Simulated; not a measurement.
One change: `[CH3][Al]([CH3])[OH]` becomes `[CH3][AlH][OH]`.

PBE0-D4/def2-TZVP geometries, multiplicity 1. Each molecule was computed in one conformer, which needn't be the lowest.

```
                                                                                  property  `[CH3][Al]([CH3])[OH]`
ideal-gas entropy at 298 K and 1 bar (rigid rotor, harmonic PBE0-D4/def2-TZVP) / J/(mol·K)                     365
                                                         HOMO energy (PBE/def2-TZVPP) / eV                   -6.33
                                                         LUMO energy (PBE/def2-TZVPP) / eV                   -0.69
                                                       HOMO–LUMO gap (PBE/def2-TZVPP) / eV                    5.64
                                                   HOMO–LUMO gap (ωB97M-V/def2-TZVPP) / eV                   11.39
                                                     LUMO energy (ωB97M-V/def2-TZVPP) / eV                    1.52
```

Task: What does the change do to each property? (Best estimate.)

Result: The calculation gave: 
```tsv
property	`[CH3][AlH][OH]`	shift
ideal-gas entropy at 298 K and 1 bar (rigid rotor, harmonic PBE0-D4/def2-TZVP) / J/(mol·K)	305	-60
HOMO energy (PBE/def2-TZVPP) / eV	-6.66	-0.33
LUMO energy (PBE/def2-TZVPP) / eV	-1.21	-0.52
HOMO–LUMO gap (PBE/def2-TZVPP) / eV	5.45	-0.19
HOMO–LUMO gap (ωB97M-V/def2-TZVPP) / eV	11.31	-0.08
LUMO energy (ωB97M-V/def2-TZVPP) / eV	1.11	-0.41
```

With PBE0 the HOMO falls by 0.34 eV and the LUMO falls by 0.54 eV, so the gap narrows by about 0.20 eV. PBE moves the HOMO by -0.33 eV and ωB97M-V by -0.35 eV. The zero-point energy changes by -75.6 kJ/mol with -9 modes. Modes under 60 cm⁻¹, often nearly free rotors, make the harmonic entropy too high.

Positive LUMOs are unbound, so they and the gaps depend on the basis.

Wall times of runs on species here (8 to 11 atoms): PBE0-D4/def2-TZVPP single point (2 runs), 3.4 to 6.5 s each; B97M-V/def2-TZVPP single point (2 runs), 10 to 21 s each; wB97M-V/def2-TZVPP single point (2 runs), 14 to 25 s each; PBE0-D4/def2-TZVP relaxation (2 runs), 19 s to 1.9 min each; PBE0-D4/def2-TZVP vibrational analysis (2 runs), 98 s to 4.7 min each. They ran on 2 threads (processor not recorded). The program was a development build.
